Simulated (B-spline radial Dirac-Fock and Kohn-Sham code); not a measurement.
## Conversion-electron coefficients: Lr, 32.5 keV

Z = 103 (lawrencium), transition energy 32.5 keV. These are calculated numbers from a radial finite-basis atomic code; the model is a Dirac-Hartree-Slater potential of the neutral atom with a Latter tail (no hole, which puts coefficients of high multipoles low close above an edge), finite nucleus with surface currents. The K shell is not open to conversion at this energy. Subshells that would emit electrons below 1 keV are left out.

Input file task.json (cfg lists n, l and occupation; rrms is the nuclear radius in fm):

```json
{"items": [{
  "Z": 103,
  "q": 0,
  "cfg": [[1, 0, 2], [2, 0, 2], [2, 1, 6], [3, 0, 2], [3, 1, 6], [3, 2, 10], [4, 0, 2], [4, 1, 6], [4, 2, 10], [4, 3, 14], [5, 0, 2], [5, 1, 6], [5, 2, 10], [5, 3, 14], [6, 0, 2], [6, 1, 6], [7, 0, 2], [7, 1, 1]],
  "A": 266,
  "rrms": 5.9465,
  "do": "conversion",
  "gamma": [32.5],
  "edges": {"L1": 30147.15, "L2": 29286.11, "L3": 22394.45, "M1": 7905.03, "M2": 7489.6, "M3": 5851.07, "M4": 5188.44, "M5": 4880.1, "N1": 2155.62, "N2": 1957.05, "N3": 1503.98, "N4": 1188.46, "N5": 1109.03, "N6": 691.93, "N7": 669.27, "O1": 511.31, "O2": 426.61, "O3": 305.47, "O4": 180.62, "O5": 162.74, "P1": 78.62}
}]}
```

Run with: `python xray2_run.py task.json out`

```
subshell  electron energy (keV)      E1      E3        E4        E5        M3
      L1                   2.35   0.345     994      2020      1980    224000
      L2                   3.21   0.823  149000  1.34e+06  3.97e+06      3740
      L3                  10.11   0.997  127000  2.06e+06  1.91e+07  2.36e+06
      M1                  24.59   0.104    1350     28500    513000    143000
      M2                  25.01   0.152   72300  2.49e+06  6.07e+07      6760
      M3                  26.65   0.198   48500  1.47e+06  3.13e+07    854000
      M4                  27.31  0.0641    7290  3.32e+06  3.38e+08     10300
      M5                  27.62  0.0738   13700  3.64e+06  3.09e+08     21800
   total                           2.97  480000  1.95e+07  1.15e+09  4.05e+06
```

Question: For a pure E3 transition, what fraction of decays emits a photon?

Answer: 1/(1 + α) = 2.08e-06 with the total α = 480000; the total includes the outer subshells that are not listed.
